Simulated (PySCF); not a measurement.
# Po: electron affinity

Po⁻ [Xe] 4f14 5d10 6s2 6p5 (2P) → Po [Xe] 4f14 5d10 6s2 6p4 (3P), as a difference of total energies. Calculation: PySCF 2.14, in aug-cc-pVDZ-PP with ECP60MDF; scalar relativity through the core potential. Correlated levels: valence: 5s2 5p6 5d10 frozen. The calculations carry no spin-orbit coupling.

```json
{"method": "UHF", "electron affinity (eV)": "0.941"}
{"method": "LDA", "electron affinity (eV)": "2.229"}
{"method": "PBE", "electron affinity (eV)": "1.966"}
{"method": "PBE0", "electron affinity (eV)": "1.910"}
{"method": "r2SCAN", "electron affinity (eV)": "1.889"}
{"method": "TPSSh", "electron affinity (eV)": "1.924"}
{"method": "B97-3", "electron affinity (eV)": "1.885"}
{"method": "r2SCANh", "electron affinity (eV)": "1.884"}
{"method": "MN15", "electron affinity (eV)": "1.953"}
{"method": "ROHF", "electron affinity (eV)": "0.974"}
{"method": "MP2 (valence)", "electron affinity (eV)": "1.571"}
{"method": "SCS-MP2 (valence)", "electron affinity (eV)": "1.556"}
```

Q: How much does correlation contribute at MP2 (valence)?

A: 1.571 − (0.941) = 0.630 eV, measured against UHF.

Spin-orbit coupling is strong in these open shells (close to jj coupling). The scalar numbers leave it out and a first-order estimate fails, so it can dominate the gap to the real levels.

In the anion the highest occupied orbital energy is positive at LDA, PBE, r2SCAN, TPSSh, B97-3, r2SCANh, a self-interaction effect; the basis confines that electron, and the energy difference can still be sensible.
